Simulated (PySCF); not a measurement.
**Static response to an electric field**

In(OMe2)Me3, C₅H₁₅InO.
Geometry (PBE0-D3(BJ)/def2-SVP, Å), atoms numbered from 1 in this order:
```xyz
22
C5H15InO angstrom
In    -0.2919    0.0043   -1.1392
O     -0.0611   -0.0106    1.2799
C      0.3936    1.1702    1.8939
C      0.4420   -1.1863    1.8650
H     -0.0658    2.0157    1.3664
H      1.4934    1.2570    1.8312
H      0.0912    1.1972    2.9555
H      1.5447   -1.2231    1.8065
H      0.1350   -1.2555    2.9234
H      0.0223   -2.0366    1.3125
C      1.8691   -0.0279   -1.4552
H      2.1070    0.0072   -2.5304
H      2.3205   -0.9453   -1.0460
H      2.3535    0.8413   -0.9827
C     -1.3659    1.9026   -1.2123
H     -1.8938    2.0037   -2.1738
H     -0.6956    2.7693   -1.1065
H     -2.1258    1.9439   -0.4158
C     -1.4162   -1.8639   -1.2230
H     -2.1738   -1.8904   -0.4238
H     -0.7662   -2.7468   -1.1223
H     -1.9492   -1.9492   -2.1831
```

Level: PBE0/def2-SVPD (PySCF), static field, nuclei fixed, core orbitals frozen in the response. The polarisability tensor in these axes (au):

```
x   110.25  -0.15   1.96
y    -0.15 114.56   0.05
z     1.96   0.05 100.50
```

Question: What are the eigenvalues, a third of the trace, and Δα (Δα² = ½Σ(αi − αj)² over the three pairs)?

Answer: Principal values 100.12, 110.62 and 114.56 au; mean 108.43 au = 16.07 Å³ = 17.88 × 10⁻⁴⁰ C²·m²/J; Δα = 12.94 au (12 % of the mean).

Question: What is the dipole moment, and where does it point?

Answer: (0.94, 0.00, 3.08) D, 3.22 D in size, pointing from the negative to the positive side. Measured along this direction, the outermost atoms are H22 and H16 at the negative end and H7 and H9 at the positive end.

Question: Along which axes do the principal values lie, and how far do the nuclei extend along each?

Answer: Largest value along (-0.04, 1.00, 0.00), where the nuclei span 5.51 Å; middle along (0.98, 0.04, 0.19), 4.55 Å; least along (-0.19, -0.01, 0.98), 5.76 Å. The strongest response doesn't lie along the longest of the three spans.

Question: Refractivity n − 1 of an ideal gas of it at 400 K and 1 atm, from the electronic α?

Answer: N = p/kT = 1.8347 × 10¹⁹ cm⁻³, so n − 1 = 2π × N × 16.07 × 10⁻²⁴ cm³ = 1852 × 10⁻⁶ at long wavelengths.

Question: Find the Langevin capture rate constant for H3O+ (19.018 u) meeting this molecule (206.016 u), k = 2.342 × 10⁻⁹ cm³/s × √(α in Å³ / reduced mass in u).

Answer: The reduced mass is 17.41 u, so k = 2.25 × 10⁻⁹ cm³/s. The formula leaves out the permanent dipole, which adds to the capture rate.

Isolated species at its PBE0-D3(BJ)/def2-SVP geometry, gas phase. Atoms past krypton carry effective core potentials; spin–orbit coupling is left out.

Cost: the TDDFT PBE0/def2-SVPD run behind this (22 atoms in its input) took 4.7 min of wall time on one thread of Intel Xeon at 2.5 GHz, with a peak memory of 1.3 GiB. The host was shared, so the time is rough.
